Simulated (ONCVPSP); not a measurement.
Configuration tests for neptunium (ONCV)

```
Element                 : Np
Generator               : ONCVPSP 4.0.1
Type                    : optimised norm-conserving Vanderbilt (ONCV)
Functional              : PBE
Relativity              : scalar-relativistic
Frozen core             : [Xe] 4f14 5d10
Valence charge          : 15
Reference configuration : 5f4 6s2 6p6 6d1 7s1.75 7p0.25
Partial waves           : 6s+7s: rc 2.35 bohr, ncon 3, nbas 8, qcut 6.5 1/bohr, 2 projectors; 6p+7p: rc 2.90 bohr, ncon 3, nbas 6, qcut 4.7 1/bohr, 2 projectors; 6d: rc 4.00 bohr, ncon 4, nbas 9, qcut 4.7 1/bohr, 2 projectors, debl 1.6 Ha; 5f: rc 1.95 bohr, ncon 4, nbas 9, qcut 7.5 1/bohr, 2 projectors, debl 2.6 Ha
Local potential         : polynomial inside 1.25 bohr (lpopt 5, dvloc0 0 Ha)
Core correction         : Teter function, fcfact 2.75, rcfact 1.5
```

Energies are relative to the spin-unpolarised reference configuration 5f4 6s2 6p6 6d1 7s1.75 7p0.25; without spin polarisation the order of configurations can differ from experiment.

Q: Give the all-electron excitation energy and the error of the potential for: 5f4 6s2 6p6 6d1 7s2 7p0; 5f4 6s2 6p6 6d1 7s1 7p0; 5f4 6s2 6p6 6d1 7s0 7p0; 5f5 6s2 6p6 6d0 7s2 7p0.

A:

```json
{"valence configuration": "5f4 6s2 6p6 6d1 7s2 7p0", "charge": "0", "ΔE all-electron (eV)": "-0.798", "error AE − PS (meV)": "+0.4"}
{"valence configuration": "5f4 6s2 6p6 6d1 7s1 7p0", "charge": "+1", "ΔE all-electron (eV)": "6.019", "error AE − PS (meV)": "-3.8"}
{"valence configuration": "5f4 6s2 6p6 6d1 7s0 7p0", "charge": "+2", "ΔE all-electron (eV)": "18.274", "error AE − PS (meV)": "-11"}
{"valence configuration": "5f5 6s2 6p6 6d0 7s2 7p0", "charge": "0", "ΔE all-electron (eV)": "-1.779", "error AE − PS (meV)": "+33"}
```

Levels in the configuration 5f4 6s2 6p6 6d1 7s0 7p0:

```csv
level,all-electron (eV),pseudo (eV)
5f,-17.506,-17.516
6s,-63.279,-63.287
6p,-37.255,-37.246
6d,-14.312,-14.306
```

Note: ghosts flagged at negative energy: s at -180.0 eV, p at -16.1 eV; GHOST(+) flagged for d at 77.7 eV. A true bound ghost makes a file unfit for plane-wave use.

Run time: the ONCVPSP run behind this needed 6.2 s of wall time on one thread (processor not recorded).
